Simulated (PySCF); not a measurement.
PySCF input file for 1,1-dichloro-3,3-difluoroprop-1-ene (C₃H₂Cl₂F₂), SMILES ClC(=CC(F)F)Cl, PBE/def2-TZVP. Geometry: B3LYP-D3(BJ)/def2-SVP. One conformer was computed; it need not be the lowest.

```python
import numpy as np
from pyscf import gto, scf, dft, lo
from pyscf.data import radii
from pyscf.prop.polarizability import rks as pol

mol = gto.M(
    atom='''
    F     0.26383662   -2.47353241    1.09533635
    C    -0.08730673   -1.74420011    0.00000000
    F     0.26383663   -2.47353241   -1.09533635
    C     0.66301052   -0.45231550    0.00000000
    C     0.10512140    0.76265297   -0.00000000
    Cl   -1.61063859    1.04199841   -0.00000000
    Cl    1.05732613    2.20926046    0.00000000
    H    -1.18029055   -1.61296005   -0.00000000
    H     1.75259195   -0.53168149   -0.00000001
    ''',
    basis='def2-TZVP',
    charge=0,
    spin=0,
    symmetry=True,
    max_memory=1600,
    verbose=4,
)
mf = dft.RKS(mol, xc='pbe').density_fit(auxbasis='def2-universal-jkfit')
mf.grids.level = 3
mf.conv_tol = 1e-10
mf.max_cycle = 100
mf.kernel()
mf.analyze()

# [left out here: the lines that compute and print the populations, bond orders and multipoles]
```

It prints:

```
PySCF version 2.14.0

[INPUT] verbose = 4
[INPUT] num. atoms = 9
[INPUT] num. electrons = 72
[INPUT] charge = 0
[INPUT] spin (= nelec alpha-beta = 2S) = 0
[INPUT] symmetry True subgroup None
[INPUT] Mole.unit = angstrom
[INPUT] Symbol           X                Y                Z      unit          X                Y                Z       unit  Magmom
[INPUT]  1 F      0.263836620000  -2.473532410000   1.095336350000 AA    0.498578953431  -4.674298815135   2.069885715781 Bohr   0.0
[INPUT]  2 C     -0.087306730000  -1.744200110000   0.000000000000 AA   -0.164985808531  -3.296060514336   0.000000000000 Bohr   0.0
[INPUT]  3 F      0.263836630000  -2.473532410000  -1.095336350000 AA    0.498578972328  -4.674298815135  -2.069885715781 Bohr   0.0
[INPUT]  4 C      0.663010520000  -0.452315500000   0.000000000000 AA    1.252908300505  -0.854752416896   0.000000000000 Bohr   0.0
[INPUT]  5 C      0.105121400000   0.762652970000   0.000000000000 AA    0.198650655831   1.441205241386   0.000000000000 Bohr   0.0
[INPUT]  6 Cl    -1.610638590000   1.041998410000   0.000000000000 AA   -3.043665820756   1.969091617132   0.000000000000 Bohr   0.0
[INPUT]  7 Cl     1.057326130000   2.209260460000   0.000000000000 AA    1.998056810046   4.174897207231   0.000000000000 Bohr   0.0
[INPUT]  8 H     -1.180290550000  -1.612960050000   0.000000000000 AA   -2.230425886912  -3.048052744365   0.000000000000 Bohr   0.0
[INPUT]  9 H      1.752591950000  -0.531681490000  -0.000000010000 AA    3.311918793617  -1.004732401601  -0.000000018897 Bohr   0.0

nuclear repulsion = 425.293980834344
point group symmetry = Cs
symmetry origin: [-7.87385842e-10  7.87385734e-10 -2.62461962e-10]
symmetry axis x: [ 1.00000000e+00  4.69820428e-10 -2.32318861e-09]
symmetry axis y: [ 4.69820428e-10 -1.00000000e+00 -2.46347881e-11]
symmetry axis z: [-2.32318861e-09  2.46352779e-11 -1.00000000e+00]
num. orbitals of irrep A' = 154
num. orbitals of irrep A" = 87
number of shells = 89
number of NR pGTOs = 372
[...]
MO #229 (A" #85), energy= 10.5072605476372 occ= 0
MO #230 (A" #86), energy= 10.5088274879368 occ= 0
MO #231 (A' #145), energy= 10.5416858455108 occ= 0
MO #232 (A' #146), energy= 10.591482374712 occ= 0
MO #233 (A' #147), energy= 10.9996006866989 occ= 0
MO #234 (A' #148), energy= 11.14355442614 occ= 0
MO #235 (A' #149), energy= 21.636268771919 occ= 0
MO #236 (A' #150), energy= 22.2108762550204 occ= 0
MO #237 (A' #151), energy= 22.3727861590198 occ= 0
MO #238 (A' #152), energy= 25.1421484658802 occ= 0
MO #239 (A' #153), energy= 25.5457121508648 occ= 0
MO #240 (A" #87), energy= 56.5741061267733 occ= 0
MO #241 (A' #154), energy= 56.721751020978 occ= 0
 ** Mulliken pop on meta-lowdin orthogonal AOs  **
 ** Mulliken pop  **
pop of  0 F 1s            1.99995
pop of  0 F 2s            1.84634
pop of  0 F 3s            0.00479
pop of  0 F 4s            0.00066
pop of  0 F 5s            0.00004
pop of  0 F 2px           1.92310
pop of  0 F 2py           1.80762
pop of  0 F 2pz           1.67490
pop of  0 F 3px           0.00361
pop of  0 F 3py           0.00251
pop of  0 F 3pz           0.00202
pop of  0 F 4px           0.00010
pop of  0 F 4py           0.00013
pop of  0 F 4pz           0.00018
pop of  0 F 3dxy          0.00061
pop of  0 F 3dyz          0.00261
pop of  0 F 3dz^2         0.00190
pop of  0 F 3dxz          0.00120
pop of  0 F 3dx2-y2       0.00063
pop of  0 F 4dxy          0.00007
pop of  0 F 4dyz          0.00032
pop of  0 F 4dz^2         0.00022
pop of  0 F 4dxz          0.00014
pop of  0 F 4dx2-y2       0.00008
pop of  0 F 4f-3          0.00001
pop of  0 F 4f-2          0.00006
pop of  0 F 4f-1          0.00013
pop of  0 F 4f+0          0.00005
pop of  0 F 4f+1          0.00004
pop of  0 F 4f+2          0.00006
pop of  0 F 4f+3          0.00001
pop of  1 C 1s            1.99987
pop of  1 C 2s            0.94498
pop of  1 C 3s            0.00814
pop of  1 C 4s            0.00045
pop of  1 C 5s            0.00008
pop of  1 C 2px           1.07598
pop of  1 C 2py           0.83480
pop of  1 C 2pz           0.65174
pop of  1 C 3px           0.00905
pop of  1 C 3py           0.01088
pop of  1 C 3pz           0.01393
pop of  1 C 4px           0.00061
pop of  1 C 4py           0.00040
pop of  1 C 4pz           0.00030
pop of  1 C 3dxy          0.00321
pop of  1 C 3dyz          0.00324
pop of  1 C 3dz^2         0.00537
pop of  1 C 3dxz          0.00479
pop of  1 C 3dx2-y2       0.00293
pop of  1 C 4dxy          0.00022
pop of  1 C 4dyz          0.00044
pop of  1 C 4dz^2         0.00020
pop of  1 C 4dxz          0.00003
pop of  1 C 4dx2-y2       0.00041
pop of  1 C 4f-3          0.00016
pop of  1 C 4f-2          0.00012
pop of  1 C 4f-1          0.00076
pop of  1 C 4f+0          0.00036
pop of  1 C 4f+1          0.00026
pop of  1 C 4f+2          0.00024
pop of  1 C 4f+3          0.00070
pop of  2 F 1s            1.99995
pop of  2 F 2s            1.84634
pop of  2 F 3s            0.00479
pop of  2 F 4s            0.00066
pop of  2 F 5s            0.00004
pop of  2 F 2px           1.92310
pop of  2 F 2py           1.80762
pop of  2 F 2pz           1.67490
pop of  2 F 3px           0.00361
pop of  2 F 3py           0.00251
pop of  2 F 3pz           0.00202
pop of  2 F 4px           0.00010
pop of  2 F 4py           0.00013
pop of  2 F 4pz           0.00018
pop of  2 F 3dxy          0.00061
pop of  2 F 3dyz          0.00261
pop of  2 F 3dz^2         0.00190
pop of  2 F 3dxz          0.00120
pop of  2 F 3dx2-y2       0.00063
pop of  2 F 4dxy          0.00007
pop of  2 F 4dyz          0.00032
pop of  2 F 4dz^2         0.00022
pop of  2 F 4dxz          0.00014
pop of  2 F 4dx2-y2       0.00008
pop of  2 F 4f-3          0.00001
pop of  2 F 4f-2          0.00006
pop of  2 F 4f-1          0.00013
pop of  2 F 4f+0          0.00005
pop of  2 F 4f+1          0.00004
pop of  2 F 4f+2          0.00006
pop of  2 F 4f+3          0.00001
pop of  3 C 1s            1.99985
pop of  3 C 2s            0.99809
pop of  3 C 3s            0.00467
pop of  3 C 4s            0.00090
pop of  3 C 5s            0.00011
pop of  3 C 2px           1.09663
pop of  3 C 2py           1.00722
pop of  3 C 2pz           1.04147
pop of  3 C 3px           0.00453
pop of  3 C 3py           0.00662
pop of  3 C 3pz           0.00388
pop of  3 C 4px           0.00073
pop of  3 C 4py           0.00132
pop of  3 C 4pz           0.00022
pop of  3 C 3dxy          0.00187
pop of  3 C 3dyz          0.00109
pop of  3 C 3dz^2         0.00242
pop of  3 C 3dxz          0.00050
pop of  3 C 3dx2-y2       0.00094
pop of  3 C 4dxy          0.00037
pop of  3 C 4dyz          0.00036
pop of  3 C 4dz^2         0.00020
pop of  3 C 4dxz          0.00013
pop of  3 C 4dx2-y2       0.00062
pop of  3 C 4f-3          0.00023
pop of  3 C 4f-2          0.00004
pop of  3 C 4f-1          0.00062
pop of  3 C 4f+0          0.00041
pop of  3 C 4f+1          0.00060
pop of  3 C 4f+2          0.00011
pop of  3 C 4f+3          0.00117
pop of  4 C 1s            1.99987
pop of  4 C 2s            1.01540
pop of  4 C 3s            0.00568
pop of  4 C 4s            0.00113
pop of  4 C 5s            0.00008
pop of  4 C 2px           0.87184
pop of  4 C 2py           0.98285
pop of  4 C 2pz           1.08277
pop of  4 C 3px           0.00614
pop of  4 C 3py           0.00577
pop of  4 C 3pz           0.00051
pop of  4 C 4px           0.00101
pop of  4 C 4py           0.00172
pop of  4 C 4pz           0.00046
pop of  4 C 3dxy          0.00324
pop of  4 C 3dyz          0.00235
pop of  4 C 3dz^2         0.00331
pop of  4 C 3dxz          0.00262
pop of  4 C 3dx2-y2       0.00321
pop of  4 C 4dxy          0.00029
pop of  4 C 4dyz          0.00011
pop of  4 C 4dz^2         0.00018
pop of  4 C 4dxz          0.00006
pop of  4 C 4dx2-y2       0.00026
pop of  4 C 4f-3          0.00036
pop of  4 C 4f-2          0.00005
pop of  4 C 4f-1          0.00096
pop of  4 C 4f+0          0.00092
pop of  4 C 4f+1          0.00091
pop of  4 C 4f+2          0.00005
pop of  4 C 4f+3          0.00144
pop of  5 Cl 1s           1.99999
pop of  5 Cl 2s           1.99963
pop of  5 Cl 3s           1.86938
pop of  5 Cl 4s           0.00320
pop of  5 Cl 5s           0.00022
pop of  5 Cl 2px          1.99986
pop of  5 Cl 2py          1.99990
pop of  5 Cl 2pz          1.99990
pop of  5 Cl 3px          1.24479
pop of  5 Cl 3py          1.93473
pop of  5 Cl 3pz          1.91342
pop of  5 Cl 4px          0.00566
pop of  5 Cl 4py          0.00226
pop of  5 Cl 4pz          0.00158
pop of  5 Cl 5px          0.00045
pop of  5 Cl 5py          0.00015
pop of  5 Cl 5pz          0.00013
pop of  5 Cl 6px          0.00006
pop of  5 Cl 6py          0.00015
pop of  5 Cl 6pz          0.00005
pop of  5 Cl 3dxy         0.00308
pop of  5 Cl 3dyz         0.00068
pop of  5 Cl 3dz^2        0.00256
pop of  5 Cl 3dxz         0.00490
pop of  5 Cl 3dx2-y2      0.00657
pop of  5 Cl 4dxy         0.00044
pop of  5 Cl 4dyz         0.00004
pop of  5 Cl 4dz^2        0.00001
pop of  5 Cl 4dxz         0.00011
pop of  5 Cl 4dx2-y2      0.00013
pop of  5 Cl 4f-3         0.00026
pop of  5 Cl 4f-2         0.00005
pop of  5 Cl 4f-1         0.00003
pop of  5 Cl 4f+0         0.00011
pop of  5 Cl 4f+1         0.00024
pop of  5 Cl 4f+2         0.00015
pop of  5 Cl 4f+3         0.00036
pop of  6 Cl 1s           1.99999
pop of  6 Cl 2s           1.99963
pop of  6 Cl 3s           1.86779
pop of  6 Cl 4s           0.00341
pop of  6 Cl 5s           0.00022
pop of  6 Cl 2px          1.99989
pop of  6 Cl 2py          1.99987
pop of  6 Cl 2pz          1.99990
pop of  6 Cl 3px          1.72479
pop of  6 Cl 3py          1.45073
pop of  6 Cl 3pz          1.90902
pop of  6 Cl 4px          0.00368
pop of  6 Cl 4py          0.00473
pop of  6 Cl 4pz          0.00167
pop of  6 Cl 5px          0.00024
pop of  6 Cl 5py          0.00035
pop of  6 Cl 5pz          0.00013
pop of  6 Cl 6px          0.00012
pop of  6 Cl 6py          0.00010
pop of  6 Cl 6pz          0.00005
pop of  6 Cl 3dxy         0.00644
pop of  6 Cl 3dyz         0.00429
pop of  6 Cl 3dz^2        0.00249
pop of  6 Cl 3dxz         0.00129
pop of  6 Cl 3dx2-y2      0.00322
pop of  6 Cl 4dxy         0.00014
pop of  6 Cl 4dyz         0.00007
pop of  6 Cl 4dz^2        0.00001
pop of  6 Cl 4dxz         0.00007
pop of  6 Cl 4dx2-y2      0.00045
pop of  6 Cl 4f-3         0.00024
pop of  6 Cl 4f-2         0.00016
pop of  6 Cl 4f-1         0.00018
pop of  6 Cl 4f+0         0.00011
pop of  6 Cl 4f+1         0.00009
pop of  6 Cl 4f+2         0.00005
pop of  6 Cl 4f+3         0.00042
pop of  7 H 1s            0.86740
pop of  7 H 2s            0.00645
pop of  7 H 3s            0.00346
pop of  7 H 2px           0.00114
pop of  7 H 2py           0.00023
pop of  7 H 2pz           0.00051
pop of  8 H 1s            0.83267
pop of  8 H 2s            0.00642
pop of  8 H 3s            0.00321
pop of  8 H 2px           0.00071
pop of  8 H 2py           0.00012
pop of  8 H 2pz           0.00023
 [note: PySCF takes these on meta-Lowdin orbitals]
 ** Mulliken atomic charges  **
charge of    0F =     -0.27406
charge of    1C =      0.42539
charge of    2F =     -0.27406
charge of    3C =     -0.17791
charge of    4C =      0.00445
charge of    5Cl =      0.00475
charge of    6Cl =      0.01400
charge of    7H =      0.12080
charge of    8H =      0.15665
Dipole moment(X, Y, Z, Debye): -0.22756,  1.11200, -0.00000
Mulliken charges [-0.1568  0.2332 -0.1568 -0.17    0.1055 -0.0369 -0.0344  0.0711  0.1449] spin [0. 0. 0. 0. 0. 0. 0. 0. 0.]
lowdin charges [ 0.1683 -0.4969  0.1683 -0.203  -0.7657  0.4197  0.4247  0.1227  0.1619] spin [0. 0. 0. 0. 0. 0. 0. 0. 0.]
meta_lowdin charges [-0.2741  0.4254 -0.2741 -0.1779  0.0044  0.0048  0.014   0.1208  0.1566] spin [0. 0. 0. 0. 0. 0. 0. 0. 0.]
IAO charges [-0.2869  0.4228 -0.2869 -0.214  -0.0371  0.028   0.0358  0.149   0.1893] spin [0. 0. 0. 0. 0. 0. 0. 0. 0.]
bond order F1-C2: Mayer 1.115, Wiberg (Lowdin) 1.732
bond order C2-F3: Mayer 1.115, Wiberg (Lowdin) 1.732
bond order F1-C4: Mayer -0.004, Wiberg (Lowdin) 0.126
bond order C2-C4: Mayer 0.999, Wiberg (Lowdin) 1.208
bond order F3-C4: Mayer -0.004, Wiberg (Lowdin) 0.126
bond order C2-C5: Mayer 0.041, Wiberg (Lowdin) 0.229
bond order C4-C5: Mayer 1.761, Wiberg (Lowdin) 2.007
bond order C4-Cl6: Mayer 0.060, Wiberg (Lowdin) 0.222
bond order C5-Cl6: Mayer 1.169, Wiberg (Lowdin) 1.724
bond order C4-Cl7: Mayer 0.089, Wiberg (Lowdin) 0.237
bond order C5-Cl7: Mayer 1.138, Wiberg (Lowdin) 1.745
bond order Cl6-Cl7: Mayer 0.048, Wiberg (Lowdin) 0.128
bond order C2-H8: Mayer 0.972, Wiberg (Lowdin) 0.856
bond order C4-H9: Mayer 0.924, Wiberg (Lowdin) 0.804
bond order C5-H9: Mayer 0.002, Wiberg (Lowdin) 0.121
dipole / D [-0.2276  1.112  -0.    ] traceless quadrupole (Buckingham) / D A [[ 7.1981  2.674   0.    ]
 [ 2.674  -5.1611  0.    ]
 [ 0.      0.     -2.037 ]]
ESP charges [-0.2066  0.3768 -0.2066 -0.1111 -0.1499  0.0399  0.0318  0.0623  0.1635]
Isotropic polarizability 64.5510563717
Polarizability anisotropy 34.8948246577
```

The calculation finished and met its thresholds.
